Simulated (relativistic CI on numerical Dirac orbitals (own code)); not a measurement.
Method of calculation: Dirac-Coulomb-Breit CI, KLI orbitals optimised for each configuration, a model potential for QED, unscaled Slater integrals (own radial code, finite nucleus).

Configurations in the expansion (outside the closed core [Ar] 3d10): 4s2 4p2, 4s2 4p 4d, 4s 4p3, 4s2 4d2, 4s2 4p 4f, 4p4, 4s 4p2 4d, 4s2 4f2, 4s 4p2 4f, 4p2 4d2, 4s2 4d 4f, 4s 4p 4d2, 4p3 4d, 4p2 4f2, 4s 4p 4d 4f, 4p3 4f, 4s 4p 4f2, 4s2 4d 5s, 4s2 4p 5s, 4p2 4d 4f, 4s2 4f 5s, 4s2 4p 5p, 4s 4p 4d 5s, 4p3 5s, 4s2 4p 5d, 4s 4p2 5s, 4s 4p 4f 5s, 4s2 4p 5f, 4s2 4p 5g, 4p2 4d 5s, 4s 4p2 5p, 4s2 5s2, 4p2 4f 5s, 4s 4p2 5d, 4s2 4p 6s, 4s 4p2 5f. Levels of other configurations are missing.

At this charge energies of transitions that change n are usually good to better than 1 %, and those within a shell (Δn = 0) to a few per cent.

Outline of the computed level scheme of Db LXXIV. Lowest level of each configuration: 4s2 4p2 3P_0 at 0.00 eV; 4s 4p3 3P°_2 at 835.09 eV; 4s2 4p 4d 3F°_2 at 913.25 eV; 4s 4p2 4d 3D_1 at 1104.86 eV; 4s2 4p 4f 3G_3 at 1337.23 eV; 4s 4p2 4f 3F°_2 at 1530.95 eV; 4p4 3P_2 at 1699.80 eV.

Some strong electric-dipole decays among the lowest 45 levels: 4s2 4p 4d 3D°_1 → 4s2 4p2 3P_0 (3.1e+13 s⁻¹); 4s2 4p 4d 3P°_0 → 4s2 4p2 3P_1 (2.2e+13 s⁻¹); 4s2 4p 4d 3P°_1 → 4s2 4p2 3P_1 (2.1e+13 s⁻¹); 4s2 4p 4d 3F°_3 → 4s2 4p2 1D_2 (1.8e+13 s⁻¹); 4s2 4p 4d 3D°_2 → 4s2 4p2 1D_2 (1.7e+13 s⁻¹); 4s 4p3 1D°_2 → 4s2 4p2 1D_2 (1.5e+13 s⁻¹); 4s 4p3 3S°_1 → 4s2 4p2 1D_2 (1.4e+13 s⁻¹); 4p4 1S_0 → 4s 4p3 1P°_1 (1.2e+13 s⁻¹).

LS names give the leading component of a level, which can be under half, so a name can repeat, a term be missing and a line seem to break the LS rules.

Time and hardware: the run behind this took 2.7 s on one thread (processor not recorded).
